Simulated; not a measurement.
Geometry optimisation, RKS PBE0-D4/cc-pVDZ.

The input (input.yaml):

```yaml
crystal:
  periodic: [false, false, false]
  atoms:
    - { symbol: F, position_ang: [1.7474, -0.7833, 0.8148] }
    - { symbol: B, position_ang: [0.3582, -0.7486, 0.2546] }
    - { symbol: Cl, position_ang: [-0.5435, -2.3481, -0.0175] }
    - { symbol: C, position_ang: [-0.2871, 0.6351, -0.0955] }
    - { symbol: Cl, position_ang: [-1.93429, 0.49364, -0.64859] }
    - { symbol: H, position_ang: [0.35145, 1.21465, -0.81133] }
    - { symbol: H, position_ang: [-0.28622, 1.26689, 0.86832] }
basis:
  gaussian: { orbitals: cc-pVDZ }
hamiltonian:
  xc: pbe0
  dispersion: d4
relax:
  f_tol: 0.015
  max_steps: 40
```

Run as:

```bash
$ dft run input.yaml --threads 1 --pin off --max-ram 2048MiB --backend cpu --events-out ev --progress --plain --runs-dir out
```

Task: Where does it end, and by what steps?

Result: It converged. After 7 steps the energy has fallen by 0.706 eV; F1 moved furthest, 0.16 Å.

```csv
step,energy less start (eV),largest force component (eV/Å),accepted
0,0.0000,4.378,yes
1,-0.5717,2.202,yes
2,-0.5866,1.565,yes
3,-0.6088,1.038,yes
4,-0.6999,0.493,yes
5,-0.7053,0.054,yes
6,-0.7055,0.016,yes
7,-0.7056,0.007,yes
```

```xyz
7
Properties=species:S:1:pos:R:3
F 1.603 -0.771 0.747
B 0.364 -0.773 0.262
Cl -0.415 -2.318 0.025
C -0.281 0.621 -0.056
Cl -1.947 0.584 -0.680
H 0.350 1.148 -0.791
H -0.269 1.239 0.857
```

Whether the end is a true minimum wasn't checked by a vibrational analysis.

Run time: 28 s on 1 thread of AMD EPYC 7R13 Processor (Zen 3), on a shared host, peak memory 0.21 GiB.
